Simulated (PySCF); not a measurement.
C4H9NSi, SMILES [SiH3]N1CC=CC1. Heavy atoms are numbered as in [SiH3:1][N:2]1[CH2:3][CH:4]=[CH:5][CH2:6]1. Hydrogens are named by the atom that carries them.

Coordinates come from a r2SCAN-D4/def2-SVP optimisation. The structure was generated by enumeration, and PubChem lists no compound with its InChIKey, so it may never have been made. The values are those of a single conformer.

All values below come from PBE/def2-TZVP in PySCF.

ESP charges are fitted to the potential on shells at 1.4 to 2.0 van der Waals radii. Atomic charges (e), one atom of each kind:

```json
[
 {"atom": "Si1 (SiH3)", "ESP fit": "0.11", "Mulliken": "0.15", "Löwdin": "0.17", "meta-Löwdin": "0.54", "IAO": "0.69"},
 {"atom": "N2", "ESP fit": "-0.05", "Mulliken": "-0.13", "Löwdin": "0.02", "meta-Löwdin": "-0.42", "IAO": "-0.50"},
 {"atom": "C3 (CH2)", "ESP fit": "-0.02", "Mulliken": "-0.09", "Löwdin": "-0.27", "meta-Löwdin": "-0.11", "IAO": "-0.16"},
 {"atom": "C4 (CH)", "ESP fit": "-0.22", "Mulliken": "-0.16", "Löwdin": "-0.16", "meta-Löwdin": "-0.13", "IAO": "-0.16"},
 {"atom": "H on Si1", "ESP fit": "-0.05", "Mulliken": "-0.04", "Löwdin": "[?]", "meta-Löwdin": "-0.09", "IAO": "-0.12"},
 {"atom": "H on C3", "ESP fit": "0.06", "Mulliken": "0.10", "Löwdin": "[?]", "meta-Löwdin": "0.11", "IAO": "0.14"},
 {"atom": "H on C4", "ESP fit": "0.15", "Mulliken": "0.11", "Löwdin": "[?]", "meta-Löwdin": "0.13", "IAO": "0.16"}
]
```

Q: Fill in the missing entries. (An estimate is asked for; the answer gives what the named calculation found.)

A: 
- H on Si1, Löwdin: -0.03
- H on C3, Löwdin: 0.13
- H on C4, Löwdin: 0.14

Computed Mayer and Wiberg (Löwdin basis) orders of the bonds:
```csv
bond,Mayer,Wiberg
Si1–N2,1.20,1.37
N2–C3,1.03,1.25
C3–C4,1.03,1.22
C4–C5,1.92,2.00
N2–C6,1.03,1.25
C5–C6,1.03,1.22
```
